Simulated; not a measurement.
Species: Og. Configuration: [Rn] 5f14 6d10 7s2 7p4 6f2 (a chosen configuration; the ground configuration is not known). Method: Dirac Kohn-Sham, exchange-only PBE, spin-unpolarised, spherical densities, finite nucleus; open shells fill j = l - 1/2 first; Fermi nuclear charge, rms radius 6.14 fm (estimated from 0.836 A^(1/3) + 0.57 fm); computed with a radial shooting solver on a logarithmic mesh with Libxc functionals.

X-ray form factor f0, the Fourier transform of the density (f0(0) = 118):

sin(theta)/lambda (1/angstrom),f0 (electrons)
0.05,115.008
0.1,111.154
0.15,106.196
0.2,100.742
0.25,95.305
0.3,90.134
0.4,80.888
0.5,73.059
0.6,66.404
0.8,55.746
1,47.719
1.25,40.361
1.5,35.003
2,27.211

Time and hardware: the run behind this took 0.38 s of wall time on one thread (processor not recorded).
